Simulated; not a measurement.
Reactions of `NB(N)N`.

Computed with an electronic-structure code on PBE0-D4/def2-TZVP structures; ΔE is electronic, products minus reactants. CCSD(T)/CBS is the MP2 limit (def2-TZVPP, def2-QZVPP) plus CCSD(T) − MP2 in def2-TZVPP, frozen cores. This one scheme is used for every species. Functionals use def2-TZVPP. For Br, Ti outer-core shells are correlated without core-valence functions, which leaves a few kJ/mol of doubt a bond. Scalar relativity is left out up to krypton. One conformer a species, not always the lowest.

| reaction | ωB97X-V (eV) | PBE-D4 (eV) | CCSD/CBS(def2) (eV) |
| --- | --- | --- | --- |
| `NB(N)N` + `C[CH2][AlH2]` → `N[B](N)[AlH2]` + `CCN` | 1.56 | 1.44 | 1.65 |
| `NB(N)N` + `[SiH3]O[SiH3]` → `NB(N)O[SiH3]` + `N[SiH3]` | 0.17 | 0.12 | 0.20 |
| `NB(N)N` + `CC(C)[O][Ti]([OH])([OH])[OH]` → `CC(C)OB(N)N` + `[NH2][Ti]([OH])([OH])[OH]` | 0.37 | 0.39 | 0.36 |
| `NB(N)N` + `CS[Si]O` → `NB(N)O` + `CS[Si]N` | -0.05 | -0.05 | -0.05 |
| `NB(N)N` + `NB(Br)O[SiH3]` → `NB(N)Br` + `NB(N)O[SiH3]` | -0.14 | -0.14 | -0.12 |
| `NB(N)N` + `O=CCO` → `NB(N)CO` + `NC=O` | 0.31 | 0.20 | 0.42 |
| `NB(N)N` + `O[SiH](F)[SiH2][SiH3]` → `NB(N)O` + `N[SiH](F)[SiH2][SiH3]` | 0.03 | 0.02 | 0.05 |

**Question.** Give the CCSD(T)/CBS values in the same order. (An estimate is asked.)

**Answer.** The program gave: 1.62, 0.18, 0.38, -0.05, -0.12, 0.39, 0.05 eV.

Largest T1 diagnostic: 0.024, for `[NH2][Ti]([OH])([OH])[OH]`.

Wall times of runs on species here (6 to 18 atoms): PBE-D4/def2-TZVPP single point (20 runs), 0.35 to 11 s each on 2 to 4 threads, plus one NVIDIA H100 GPU for 2 of the runs; PBE0-D4/def2-TZVP vibrational analysis (15 runs), 7 s to 3.4 min each on 2 to 4 threads. They ran on various AMD EPYC, Arm Neoverse and Intel Xeon processors (where recorded). Some hosts and some GPUs were shared, so the times are rough. The program was a development build.
